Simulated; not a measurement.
Gas-phase electronic energies from the program, PBE0-D4/def2-TZVP geometries. CCSD(T)/CBS adds triple-zeta CCSD(T) − MP2 to the extrapolated MP2 energy (def2 sets, frozen cores). This one scheme is used for every species. DFT in def2-TZVPP. One conformer a species, not always the lowest.

`C#C[SiH2]C(=O)O` + `[SiH3]S` → `C#C[SiH2]S[SiH3]` + `O=CO`  (ligand exchange at the Si–C bond)

`C#C[SiH2]C(=O)O`:

Cartesian coordinates in Å:
```
C 0.379 -0.787 2.523
C 0.400 -0.106 1.528
Si 0.428 0.916 0.028
C -0.408 0.051 -1.470
O -0.471 0.600 -2.538
O -0.902 -1.174 -1.249
H 0.360 -1.392 3.401
H -0.319 2.176 0.246
H 1.822 1.196 -0.382
H -1.289 -1.480 -2.086
```

`[SiH3]S`:

```xyz
6

Si    0.369    0.111    0.360
S    -0.481   -0.848   -1.350
H     0.444    1.584    0.181
H     1.735   -0.454    0.473
H    -0.404   -0.182    1.593
H    -1.661   -0.212   -1.258
```

`C#C[SiH2]S[SiH3]`:

```xyz
11

C    -0.592    1.928   -1.502
C    -0.783    1.354   -0.458
Si   -1.027    0.447    1.102
S    -0.728   -1.643    0.817
Si    1.182   -1.535   -0.146
H    -0.428    2.439   -2.423
H    -0.071    0.986    2.099
H    -2.421    0.613    1.573
H     1.041   -1.273   -1.599
H     1.826   -2.854    0.063
H     2.001   -0.462    0.474
```

`O=CO`:

Z-matrix (Å, degrees):
```
C
O 1 1.194
O 1 1.335 2 125.1
H 1 1.099 2 125.1 3 -180.0
H 3 0.969 1 107.3 2 0.0
```

```
         level  ΔE (kJ/mol)
        PBE-D4        -79.4
MP2/def2-QZVPP        -90.5
```

(1) What does CCSD(T)/CBS give? (Best estimate.)

Largest T1 diagnostic among the species: 0.016.

Results:

(1) Computed: -82.7 kJ/mol. The listed levels differ from it by 3.3, -7.8 kJ/mol.

The D4 term adds −8.7 kJ/mol with B3LYP and −4.9 kJ/mol with PBE0; it sums over pairs of atoms, weighted by their polarisabilities, and B3LYP, whose exchange is more repulsive, gets the larger term. From PBE to PBE0 (25 % exact exchange), in def2-TZVPP and without D4, ΔE moves by −6.3 kJ/mol.

B3LYP here is the variant with VWN-RPA as its local correlation; programs differ in this.

CCSD(T)/CBS has its own doubt, a few kJ/mol and more with outer-core shells, so smaller differences from it don't rank the levels.

Wall-clock times of runs on species here (5 to 11 atoms): PBE-D4/def2-TZVPP single point (4 runs), 1.4 to 2.5 s each on 2 to 4 threads; PBE0-D4/def2-TZVPP single point (4 runs), 1.6 to 3.3 s each on 2 to 4 threads; MP2/def2-QZVPP single point (3 runs), 5.5 to 22 s each on 2 to 4 threads; PBE0-D4/def2-TZVP vibrational analysis (3 runs), 28 s to 2.9 min each on 2 to 4 threads; CCSD(T)/def2-TZVPP single point (4 runs), 8 s to 1.9 min each on 2 to 4 threads; CCSD(T)/def2-QZVPP single point, 8 min on 2 threads. They ran on various AMD EPYC and Arm Neoverse processors (where recorded). Some hosts were shared, and the program was a development build.
